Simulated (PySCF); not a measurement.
## Atomic charges by several schemes

C4H4O2Si.
Geometry (GFN2-xTB, Å), atoms numbered from 1 in this order:
```
atom  x, y, z in Å
C1     2.4092    0.9778    0.4103
C2     1.5785    0.1108    0.3255
Si3    0.3038   -1.2177    0.1914
C4    -1.2702   -0.3456   -0.5786
O5    -1.7853   -0.7601   -1.5840
C6    -1.6308    0.8367    0.2284
O7    -2.1326    0.8391    1.3214
H8     3.1330    1.7383    0.4866
H9    -0.0882   -1.6916    1.5166
H10    0.6962   -2.2476   -0.7655
H11   -1.2082    1.7626   -0.2234
```

Density: PBE0/pcSseg-1 (PySCF); schemes: Mulliken, IAO, Hirshfeld and ESP-fitted. Isolated species at its GFN2-xTB geometry (one conformer only).

Task: Do the Mulliken, IAO, Hirshfeld and ESP-fitted schemes agree on where the charge is highest?

Result: All schemes agree: Mulliken Si3 (+0.686); IAO Si3 (+0.717); Hirshfeld Si3 (+0.359); ESP-fitted Si3 (+0.447).

Task: For which atoms does the sign change between the 4 schemes (beyond +0.03 e in one, beyond −0.03 e in another)?

Result: For none.

Task: Give the atomic charges in each scheme.

Result: In e:

```json
{"atom": "C1", "environment": "terminal alkyne carbon", "Mulliken": "-0.163", "IAO": "-0.167", "Hirshfeld": "-0.068", "ESP-fitted": "-0.306"}
{"atom": "C2", "environment": "alkyne carbon", "Mulliken": "-0.217", "IAO": "-0.342", "Hirshfeld": "-0.160", "ESP-fitted": "-0.204"}
{"atom": "Si3", "environment": "SiH2 silicon", "Mulliken": "+0.686", "IAO": "+0.717", "Hirshfeld": "+0.359", "ESP-fitted": "+0.447"}
{"atom": "C4", "environment": "carbonyl carbon", "Mulliken": "-0.005", "IAO": "+0.116", "Hirshfeld": "+0.089", "ESP-fitted": "+0.267"}
{"atom": "O5", "environment": "carbonyl oxygen", "Mulliken": "-0.312", "IAO": "-0.340", "Hirshfeld": "-0.195", "ESP-fitted": "-0.386"}
{"atom": "C6", "environment": "aldehyde carbon", "Mulliken": "+0.256", "IAO": "+0.221", "Hirshfeld": "+0.127", "ESP-fitted": "+0.436"}
{"atom": "O7", "environment": "aldehyde oxygen", "Mulliken": "-0.330", "IAO": "-0.355", "Hirshfeld": "-0.200", "ESP-fitted": "-0.431"}
{"atom": "H8", "environment": "alkyne hydrogen", "Mulliken": "+0.073", "IAO": "+0.209", "Hirshfeld": "+0.105", "ESP-fitted": "+0.307"}
{"atom": "H9", "environment": "Si–H hydrogen", "Mulliken": "-0.039", "IAO": "-0.089", "Hirshfeld": "-0.053", "ESP-fitted": "-0.064"}
{"atom": "H10", "environment": "Si–H hydrogen", "Mulliken": "-0.057", "IAO": "-0.089", "Hirshfeld": "-0.053", "ESP-fitted": "-0.066"}
{"atom": "H11", "environment": "formyl hydrogen", "Mulliken": "+0.108", "IAO": "+0.119", "Hirshfeld": "+0.050", "ESP-fitted": "0.000"}
```

Mean size of the charges over all atoms: ESP-fitted 0.265 e, IAO 0.251 e, Mulliken 0.204 e, Hirshfeld 0.133 e. Each set sums to the total charge, 0, to within 0.001 e. The Hirshfeld scheme weights the molecular density at each point by an atom's share of the summed free-atom densities.

Task: Sum the charges by element, for elements with more than one atom.

Result: 
```tsv
element	atoms	Mulliken	IAO	Hirshfeld	ESP-fitted
C	4	-0.129	-0.172	-0.012	+0.192
O	2	-0.642	-0.695	-0.395	-0.817
H	4	+0.085	+0.150	+0.048	+0.177
```

Task: How closely do the schemes follow one another over all atoms?

Result: Correlation coefficient and root-mean-square difference: IAO with Hirshfeld 1.00, 0.149 e; Mulliken with IAO 0.98, 0.072 e; Mulliken with Hirshfeld 0.97, 0.128 e; Hirshfeld with ESP-fitted 0.92, 0.173 e; IAO with ESP-fitted 0.90, 0.139 e; Mulliken with ESP-fitted 0.86, 0.156 e.

Task: How many electrons does the Mulliken scheme count on C1?

Result: Z − q = 6 − (-0.163) = 6.163.

Time and hardware: the PBE0/pcSseg-1 NMR shielding run behind this (11 atoms in its input) needed 34 s on one thread of AMD EPYC, with a peak memory of 0.7 GiB. The host was shared, so the time is rough.
